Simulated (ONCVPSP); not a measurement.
## thulium ONCV: all-electron and pseudo phase curves

Tm, optimised norm-conserving Vanderbilt (ONCV), made with ONCVPSP 4.0.1 (revPBE, fully relativistic). Core [Xe], reference 4f13 6s2. Waves: 6s: rc 3.30 bohr, ncon 4, nbas 7, qcut 2 1/bohr, 2 projectors, debl 1.8 Ha; p scattering state at 0.07 Ha: rc 3.55 bohr, ncon 4, nbas 8, qcut 2.2 1/bohr, 1 projector; d scattering state at 0.14 Ha: rc 2.65 bohr, ncon 4, nbas 9, qcut 4 1/bohr, 2 projectors, debl 0.7 Ha; 4f: rc 0.75 bohr, ncon 3, nbas 8, qcut 25.5 1/bohr, 2 projectors, debl 2.7 Ha. Local part: polynomial inside 0.70 bohr (lpopt 5, dvloc0 2 Ha). Core correction: Teter function, fcfact 3.5, rcfact 1.25.

Open shells are filled in proportion to 2j + 1.

In the p channel the program set the typed energies aside and used 0.050 Ha (j = l + 1/2; the other j can differ). In the d channel the program set the typed energies aside and used 0.050, 0.750 Ha (j = l + 1/2; the other j can differ).

The phase is arctan(r·R′/R) of the radial function R(r), unwrapped; energies in Ha, scanned from -2 to 5 Ha. A pole is an energy at which the radial function vanishes at the test radius. The pseudo phase is shifted by a multiple of π to meet the all-electron one at the reference energy, and phase errors are pseudo minus all-electron; the curves can meet again beyond the range given. Levels narrower than the energy grid can be missing from the lists of poles. n/a: not evaluated, since a narrow level or a reset projector energy made the automatic matching unsafe.

```
channel  radius (bohr)  reference energy (Ha)  poles, all-electron     poles, pseudo  unbroken range about the reference energy with phases within 0.05 rad  phase error 1 Ha above the reference energy (rad)
      s           3.34                  -0.14    -1.94, 0.57, 3.37  0.57, 2.85, 4.43                                                            -1.9 to 2.8                                             -0.003
   p3/2           3.61                   0.05    -0.92, 0.87, 3.34        0.73, 2.42                                                                    n/a                                                n/a
   p1/2           3.61                   0.05    -1.13, 0.75, 3.14        0.68, 2.45                                                                    n/a                                                n/a
   d5/2           2.69                   0.05           0.51, 3.72        0.51, 3.88                                                              below 4.8                                             +0.000
   d3/2           2.69                   0.05           0.47, 3.65        0.47, 3.83                                                              below 4.7                                             +0.001
   f7/2           0.76                  -0.09                 4.49              4.49                                                        the whole range                                             +0.000
   f5/2           0.76                  -0.14                 4.35              4.35                                                        the whole range                                             +0.000
```

Note: ghosts flagged at negative energy: s at -668.9 eV, s at -83.2 eV, p3/2 at -458.4 eV, p3/2 at -38.4 eV, p1/2 at -453.6 eV and 1 more (a further GHOST(-) flag falls on a real empty level of the atom); GHOST(+) flagged for d5/2 at 9.1 eV, d3/2 at 23.4 eV. A true bound ghost makes a file unfit for plane-wave use.

Phases in the f7/2 channel:

```json
{"E (Ha)": "-1.98", "all-electron": "-0.370", "pseudo": "-0.370"}
{"E (Ha)": "-1.80", "all-electron": "-0.455", "pseudo": "-0.455"}
{"E (Ha)": "-1.62", "all-electron": "-0.537", "pseudo": "-0.537"}
{"E (Ha)": "-1.44", "all-electron": "-0.615", "pseudo": "-0.615"}
{"E (Ha)": "-1.26", "all-electron": "-0.688", "pseudo": "-0.688"}
{"E (Ha)": "-1.08", "all-electron": "-0.757", "pseudo": "-0.757"}
{"E (Ha)": "-0.90", "all-electron": "-0.821", "pseudo": "-0.821"}
{"E (Ha)": "-0.72", "all-electron": "-0.880", "pseudo": "-0.880"}
{"E (Ha)": "-0.54", "all-electron": "-0.934", "pseudo": "-0.934"}
{"E (Ha)": "-0.36", "all-electron": "-0.985", "pseudo": "-0.985"}
{"E (Ha)": "-0.18", "all-electron": "-1.031", "pseudo": "-1.031"}
{"E (Ha)": "0.00", "all-electron": "-1.073", "pseudo": "-1.073"}
{"E (Ha)": "0.18", "all-electron": "-1.113", "pseudo": "-1.113"}
{"E (Ha)": "0.36", "all-electron": "-1.149", "pseudo": "-1.149"}
{"E (Ha)": "0.54", "all-electron": "-1.183", "pseudo": "-1.183"}
{"E (Ha)": "0.72", "all-electron": "-1.214", "pseudo": "-1.214"}
{"E (Ha)": "0.90", "all-electron": "-1.242", "pseudo": "-1.242"}
{"E (Ha)": "1.08", "all-electron": "-1.269", "pseudo": "-1.269"}
{"E (Ha)": "1.26", "all-electron": "-1.294", "pseudo": "-1.294"}
{"E (Ha)": "1.44", "all-electron": "-1.317", "pseudo": "-1.317"}
{"E (Ha)": "1.62", "all-electron": "-1.339", "pseudo": "-1.339"}
{"E (Ha)": "1.80", "all-electron": "-1.360", "pseudo": "-1.360"}
{"E (Ha)": "1.98", "all-electron": "-1.379", "pseudo": "-1.379"}
{"E (Ha)": "2.16", "all-electron": "-1.397", "pseudo": "-1.397"}
{"E (Ha)": "2.34", "all-electron": "-1.415", "pseudo": "-1.415"}
{"E (Ha)": "2.52", "all-electron": "-1.431", "pseudo": "-1.431"}
{"E (Ha)": "2.70", "all-electron": "-1.447", "pseudo": "-1.447"}
{"E (Ha)": "2.88", "all-electron": "-1.462", "pseudo": "-1.462"}
{"E (Ha)": "3.06", "all-electron": "-1.476", "pseudo": "-1.476"}
{"E (Ha)": "3.24", "all-electron": "-1.489", "pseudo": "-1.489"}
{"E (Ha)": "3.42", "all-electron": "-1.502", "pseudo": "-1.502"}
{"E (Ha)": "3.60", "all-electron": "-1.515", "pseudo": "-1.515"}
{"E (Ha)": "3.78", "all-electron": "-1.527", "pseudo": "-1.527"}
{"E (Ha)": "3.96", "all-electron": "-1.539", "pseudo": "-1.539"}
{"E (Ha)": "4.14", "all-electron": "-1.550", "pseudo": "-1.550"}
{"E (Ha)": "4.32", "all-electron": "-1.561", "pseudo": "-1.561"}
{"E (Ha)": "4.50", "all-electron": "-1.572", "pseudo": "-1.572"}
{"E (Ha)": "4.68", "all-electron": "-1.582", "pseudo": "-1.582"}
{"E (Ha)": "4.86", "all-electron": "-1.592", "pseudo": "-1.592"}
```

Timing: the ONCVPSP run behind this took 9.4 s of wall time on one thread (processor not recorded).
